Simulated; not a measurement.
Db6+, 99 electrons, occupied as [Rn] 5f13.

Method: scalar-relativistic Kohn-Sham, exchange-only LDA, spin-polarised, spherical densities, point nucleus; open shells are filled with parallel spins first (spin-orbit coupling, left out, can overturn this in heavy ions); computed with a radial shooting solver on a logarithmic mesh with Libxc functionals.

Energy parts (eV):
| part | energy |
|---|---|
| total | -1074350.06 |
| kinetic | 1365231.78 |
| electron-nucleus | -2806839.46 |
| Hartree | 382814.42 |
| exchange | -15556.80 |

Orbitals (lengths in bohr, moments of r in powers of bohr; r(max) is where P^2 peaks):
| orbital | occ. | eigenvalue (eV) | r(max) |
|---|---|---|---|
| 1s down | 1 | -162330.9 | 0.006172 |
| 1s up | 1 | -162330.9 | 0.006172 |
| 2s up | 1 | -32098.10 | 0.03866 |
| 2s down | 1 | -32098.09 | 0.03866 |
| 2p up | 3 | -25067.68 | 0.03477 |
| 2p down | 3 | -25067.66 | 0.03477 |
| 3s up | 1 | -8488.515 | 0.1109 |
| 3s down | 1 | -8488.317 | 0.1109 |
| 3p up | 3 | -6595.933 | 0.1176 |
| 3p down | 3 | -6595.720 | 0.1176 |
| 3d up | 5 | -5307.035 | 0.09689 |
| 3d down | 5 | -5306.858 | 0.09689 |
| 4s up | 1 | -2380.940 | 0.2458 |
| 4s down | 1 | -2380.790 | 0.2458 |
| 4p up | 3 | -1767.820 | 0.2705 |
| 4p down | 3 | -1767.681 | 0.2705 |
| 4d up | 5 | -1276.969 | 0.2729 |
| 4d down | 5 | -1276.814 | 0.2729 |
| 4f up | 7 | -796.6331 | 0.2314 |
| 4f down | 7 | -796.4223 | 0.2314 |
| 5s up | 1 | -628.1910 | 0.4947 |
| 5s down | 1 | -627.6012 | 0.4946 |
| 5p up | 3 | -427.8993 | 0.5602 |
| 5p down | 3 | -427.1852 | 0.5600 |
| 5d up | 5 | -254.8583 | 0.6204 |
| 5d down | 5 | -254.0847 | 0.6202 |
| 6s up | 1 | -155.5371 | 1.011 |
| 6s down | 1 | -154.9370 | 1.011 |
| 6p up | 3 | -104.9830 | 1.221 |
| 6p down | 3 | -104.5656 | 1.222 |
| 5f up | 7 | -95.9261 | 0.7175 |
| 5f down | 6 | -95.1896 | 0.7175 |
| 6d up | 0 | -63.0126 | 1.572 |
| 6d down | 0 | -62.7945 | 1.576 |
| 7s up | 0 | -58.6800 | 2.155 |
| 7s down | 0 | -58.5664 | 2.158 |

The highest occupied level is 5f down at -95.190 eV. Summed over all electrons, <r^2> = 37.43 bohr^2, which gives a Langevin (diamagnetic) susceptibility term of -29.6 x 10^-6 cm^3/mol. For comparison, the ionisation energy in NIST's Atomic Spectra Database is 99 eV (theoretical). In exact Kohn-Sham theory the highest level is minus the ionisation energy, but local and semilocal functionals leave it too shallow, through self-interaction and a potential that decays too fast; potentials with the right tail come closer. Spin moment in Bohr magnetons: 1.

Cost: the run behind this took 0.41 s (wall time) on one thread (processor not recorded).
